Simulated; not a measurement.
**One arrangement of a pair**

The pair of HBr (SMILES Br, atoms 1–2) and CS₂ (SMILES S=C=S, atoms 3–5), both closed shells, in one local arrangement (a lower one may exist), relaxed at PBE0-D4/def2-TZVP:

```
5
angstrom
Br 0.0488 -0.1107 -2.6400
H -0.3853 0.4226 -1.3896
S 1.1067 -1.2628 1.5885
C 0.1140 -0.1060 1.3476
S -0.8841 1.0569 1.0935
```

Computed with an electronic-structure code (basis: def2-TZVPPD, with def2-QZVPPD for the basis limit); correlated methods freeze the cores. Filled d shells of the heavier atoms are correlated. The def2 sets are not built for correlating such inner shells, so the correlated values are less sure here. Extrapolation: Hartree–Fock as exp(−7.88 √X), correlation as X^−2.97. Interaction energies count from these two fragments, frozen as in the pair, with the counterpoise correction; negative means bound.

Q: What is the interaction energy by CCSD(T) at an estimated basis limit (MP2 extrapolated from triple and quadruple zeta, plus CCSD(T) − MP2 in triple zeta)? (To be estimated.)

A: The calculation gives: -7.8 kJ/mol. Hartree–Fock alone gives 5.2 kJ/mol at the basis limit, so without correlation the pair would not bind at this distance. Plain CCSD(T) in triple zeta gives -5.4 kJ/mol; the step to the limit is large here, so the limit is uncertain. It counts from the two fragments frozen as in the pair.

Q: Which atoms make the shortest contact between the fragments?

A: H2 and S5, 2.61 Å apart.

Basis-set superposition shift (counterpoise-corrected less uncorrected): CCSD(T) 3.0; MP2 3.0; HF 0.4; PBE0-D4 0.5; wB97M-V 0.4 kJ/mol.

No T1 diagnostic of these runs exceeds 0.021.

For scale, one of the runs: CCSD(T)/def2-TZVPPD, 213 basis functions, launched by `dft run in.yaml --threads 4 --pin off --events-out ev --progress --plain --max-ram 9574MiB`. The run took 96 s on 4 CPU threads of an Arm Neoverse V1 (shared host), with 2.9 GiB of host memory at its peak.
